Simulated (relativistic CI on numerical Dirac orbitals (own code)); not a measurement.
## No³⁺: resonant inelastic scattering at the N4,5 edge

Computed with this model: Dirac-Coulomb-Breit CI, separate exchange-only KLI orbitals for each configuration, a model potential for QED, Kramers-Heisenberg scattering through one core-hole configuration in a parametric crystal field, unscaled Slater integrals; configurations [Rn] 5f13 → [Kr] 4d9 4f14 5s2 5p6 5d10 5f14 6s2 6p6; 80 K; core-hole width 1.8 eV; summed over polarisations. Incident energies are the highest absorption maxima for each field (at most a few, so the weaker spin-orbit partner edge can be absent), on the computed scale of the free ion. Intensities are in per cent of the strongest line above 0.02 eV; levels within 1 cm⁻¹ are merged; final levels count from the ground level, the first row holds all elastic scattering, lines under 0.4 are left out and each table stops after 24 rows. The scale of the Slater integrals is a model choice and moves the terms in proportion.

Field parameters in Wybourne normalisation; cubic f-shell fields have B⁴₄ = √(5/14) B⁴₀ and B⁶₄ = −√(7/2) B⁶₀. The field is a parameter set, without covalency.

S is read from ⟨S²⟩ = S(S + 1).

Oh, B40 = -3130, B60 = -1710 cm⁻¹:

```tsv
Final level (eV)	Degeneracy	Irrep	S	1070.9 eV
0.000	2	Γ7	0.50	110.1
0.027	4	Γ8	0.50	100.0
0.182	2	Γ6	0.50	22.1
2.266	2	Γ7	0.50	3.3
2.381	4	Γ8	0.50	12.2
```

C2v, B20 = -1950, B22 = -160, B40 = 160, B42 = -1450, B44 = 1970, B60 = -600, B62 = -190, B64 = -300, B66 = 1370 cm⁻¹:

```tsv
Final level (eV)	Degeneracy	S	1070.9 eV
0.000	2	0.50	365.3
0.081	2	0.50	100.0
0.146	2	0.50	92.2
0.202	2	0.50	42.9
2.299	2	0.50	22.3
2.399	2	0.50	7.3
2.464	2	0.50	9.4
```

For the first field the strongest loss at the lowest incident energy is the level at 0.03 eV (S = 0.50, against 0.50 in the thermal ground state).
